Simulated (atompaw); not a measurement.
## tungsten PAW (atompaw): all-electron and pseudo phase curves

atompaw 4.2.0.5 input, output lines left out:

```
W 74
GGA-PBE scalarrelativistic loggrid 2001 logderivrange -5 5 251
6 6 5 4 0 0
6 0 1.75
6 1 0
5 2 4
0 0 0
c
c
c
c
c
v
c
c
c
c
v
c
c
v
v
3
3.00 2.20 2.35 2.54
y
3.9
n
y
3.1
n
y
0.05
n
y
-1.35
n
custom rrkj gramschmidtortho besselshape
bessel
3.00
3.00
3.00
3.00
1.85
1.85
1.00
1.00
```

The phase is arctan(r·u′/u) with u = r·R(r), unwrapped; energies in Ry, scanned from -5 to 5 Ry. A pole is an energy at which the radial function vanishes at the test radius. The pseudo phase is shifted by a multiple of π to meet the all-electron one at the reference energy, and phase errors are pseudo minus all-electron; the curves can meet again beyond the range given. Levels narrower than the energy grid can be missing from the lists of poles.

| channel | radius (bohr) | reference energy (Ry) | poles, all-electron | poles, pseudo | unbroken range about the reference energy with phases within 0.05 rad | phase error 1 Ry above the reference energy (rad) |
| --- | --- | --- | --- | --- | --- | --- |
| s | 3.01 | -0.53 | 0.90 | 0.86, 4.63 | below 4.3 | -0.004 |
| p | 3.01 | -0.19 | -3.28, 2.19 | 2.18 | -3.1 to 4.4 | -0.004 |
| d | 3.01 | -0.46 | -0.13, 4.50 | -0.13, 4.52 | the whole range | +0.000 |
| f | 3.01 | -2.57 | -2.58, 2.81 | -2.58, 2.94 | below 3.8 | +0.000 |

Phases in the p channel:

| E (Ry) | all-electron | pseudo |
| --- | --- | --- |
| -5.00 | 1.408 | -1.728 |
| -4.52 | 1.397 | -1.737 |
| -4.04 | 1.380 | -1.748 |
| -3.56 | 1.338 | -1.761 |
| -3.08 | -1.738 | -1.778 |
| -2.60 | -1.786 | -1.800 |
| -2.12 | -1.822 | -1.830 |
| -1.64 | -1.870 | -1.875 |
| -1.16 | -1.946 | -1.949 |
| -0.68 | -2.098 | -2.100 |
| -0.20 | -2.527 | -2.527 |
| 0.28 | -3.707 | -3.712 |
| 0.76 | -4.348 | -4.353 |
| 1.24 | -4.553 | -4.556 |
| 1.72 | -4.651 | -4.653 |
| 2.20 | -4.713 | -4.714 |
| 2.68 | -4.762 | -4.763 |
| 3.16 | -4.809 | -4.809 |
| 3.64 | -4.862 | -4.864 |
| 4.12 | -4.937 | -4.951 |
| 4.60 | -5.075 | -5.181 |

The atompaw run behind this took 14 s of wall time on one thread (processor not recorded).
